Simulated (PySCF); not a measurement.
A GIAO shielding run with PySCF 2.14 (density fitting, non-relativistic, gas phase) on SMILES O=c1ccsc(C(F)=C(F)F)c1, C7H3F3OS:

```
$ OMP_NUM_THREADS=1 python probes_run.py task.json out

{"job": {"kind": "nmr", "xc": "PBE0", "basis": "pcSseg-1"}, "charge": 0, "multiplicity": 1}
O      2.502514    -2.100259    -0.113021
C      1.824275    -1.086389    -0.080418
C      2.421289     0.246702    -0.091189
C      1.740728     1.396396    -0.044847
S      0.022879     1.564710     0.028988
C     -0.489149    -0.105862     0.018054
C     -1.928483    -0.332316     0.060787
F     -2.312249    -1.622669     0.038884
C     -2.912572     0.572990     0.114973
F     -2.739408     1.883672     0.144051
F     -4.196580     0.270921     0.147001
C      0.366016    -1.151101    -0.028629
H      3.501105     0.269253    -0.138940
H      2.233037     2.357301    -0.049037
H     -0.037814    -2.155361    -0.028571
```

Hardware: 1 thread of an Arm Neoverse V1, shared host. The job also computes population analyses, field gradients, ring-centre shieldings.

Q: How large is the calculation?

A: 96 electrons, 226 basis functions and 1192 auxiliary functions.

Q: How long does it take, and how much memory does it need?

A: 52 s of wall time, with 17 SCF cycles and 5 response iterations; peak memory 1 GiB. Times on a shared host scatter by some tens of per cent.
